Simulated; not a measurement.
Computed with an electronic-structure code on PBE0-D4/def2-TZVP structures; ΔE is electronic, products minus reactants. CBS: MP2 limit from def2 TZ/QZ plus the TZ coupled-cluster correction, frozen cores. This one scheme is used for every species. DFT in def2-TZVPP. For Ga outer-core shells are correlated without core-valence functions, which leaves a few kJ/mol of doubt a bond. Scalar relativity is left out up to krypton. Each species was taken in one conformer, which may not be the lowest.

Consider the ligand exchange at a Ga–C bond: `O[CH2][Ga]([F])[Cl]` + NH₃ → `[NH2][Ga]([F])[Cl]` + CH₃OH.

| level | ΔE (kJ/mol) |
| --- | --- |
| r2SCAN0-D4 | -55.6 |
| ωB97M-V | -52.0 |
| SCS-MP2/def2-TZVPP | -63.9 |
| HF/CBS(def2) | -77.3 |

What does CCSD(T)/CBS give? (Estimate.)

The program gave: -57.0 kJ/mol. The listed levels differ from it by 1.4, 5.0, -6.9, -20.3 kJ/mol.

Largest T1 diagnostic among the species: 0.013.

Leaving LDA and LC-ωPBE aside and taking each functional with its dispersion term where it has one, the values, not all of them listed here, spread over 20.7 kJ/mol, from BHLYP-D4 to revPBE-D4. From r2SCAN to r2SCAN0 (25 % exact exchange), in def2-TZVPP and without D4, ΔE moves by −5.7 kJ/mol. In def2-TZVPP, CCSD(T) changes the Hartree–Fock value by +16.8 kJ/mol (the triples alone add +2.8 kJ/mol) and MP2 changes it by +14.8 kJ/mol.

CCSD(T)/CBS has its own doubt, a few kJ/mol and more with outer-core shells, so smaller differences from it don't rank the levels.

Wall-clock times of runs on species here (4 to 8 atoms): revPBE-D4/def2-TZVPP single point (4 runs), 0.56 to 7.5 s each; BHLYP-D4/def2-TZVPP single point (4 runs), 0.97 to 8 s each; wB97M-V/def2-TZVPP single point (4 runs), 1.9 to 19 s each; PBE0-D4/def2-TZVP vibrational analysis (4 runs), 7.5 s to 4.5 min each. They ran on 2 to 4 threads of AMD EPYC 7R13 or Intel Xeon at 2.5 GHz (where recorded). Some hosts were shared, so the times are rough. The program was a development build.
